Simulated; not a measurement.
A made-up structure of C2H5BN (charge -1), singlet:

```
9
angstrom
B 0.3391 -0.3971 0.0483
N -0.7267 0.3266 -0.3707
C -0.9126 1.5931 0.1345
C 0.6694 -1.6494 -0.3421
H -1.7329 2.1935 -0.1660
H -0.2492 2.0218 0.8413
H 1.0425 0.0931 0.8147
H 0.0601 -2.1869 -1.0632
H 1.5506 -2.1405 0.0590
```

It is relaxed with PBE-D4/def2-SVPD and then PBE0-D4/def2-TZVPD. Atoms count as bonded within 1.22 times the sum of their covalent radii (H–H: 0.88 Å). The end point is not checked to be a true minimum.

Question: Does its bonding change? (Judge from chemistry; the calculation decides.)

Answer: Computed: No: no bond forms or breaks.

Where it ends: The first stage lowers the energy by 1.15 eV in 6 steps. It ends as C₂H₅BN ([CH2][BH][N][CH2]), total charge -1:
```
9
angstrom
B 0.4290 -0.3718 0.1278
N -0.7512 0.4215 -0.3400
C -0.9494 1.5853 0.1033
C 0.6847 -1.7116 -0.3624
H -1.8113 2.1850 -0.2281
H -0.2829 2.0748 0.8422
H 1.1538 0.1957 0.9494
H 0.0351 -2.2030 -1.0900
H 1.5325 -2.3215 -0.0466
```

Labels in which every atom is bracketed show which atoms are joined, not bond orders.

For scale, one of the runs: PBE0-D4/def2-TZVPD relaxation, 193 basis functions, launched by `dft run in.yaml --threads 2 --pin off --events-out ev --progress --plain --max-ram 4352MiB`. The run took about 35 s on 2 CPU threads of an Intel Xeon Platinum 8259CL (shared host).
